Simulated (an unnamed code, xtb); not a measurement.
Molecule: GeH₅, charge -1, multiplicity 1. SMILES: [GeH5-]

Atoms: Ge1, H2, H3, H4, H5, H6. Bonds: Ge1-H2, Ge1-H3, Ge1-H4, Ge1-H5, Ge1-H6.

Optimised bond lengths (Å) and angles (degrees) at several levels: GFN-FF with xtb; HF/def2-TZVP with the unnamed code; SVWN5/def2-TZVP with the unnamed code; PBE0/def2-TZVP with the unnamed code; MP2/def2-TZVP with the unnamed code.

```csv
coordinate,GFN-FF,HF/def2-TZVP,SVWN5/def2-TZVP,PBE0/def2-TZVP,MP2/def2-TZVP
Ge1-H2,1.523,1.732,1.720,1.720,1.710
Ge1-H4,1.529,1.578,1.591,1.587,1.587
H2-Ge1-H3,180.0,180.0,180.0,180.0,180.0
H2-Ge1-H4,90.0,90.0,90.0,90.0,90.0
H4-Ge1-H5,120.0,120.0,120.0,120.0,120.0
```
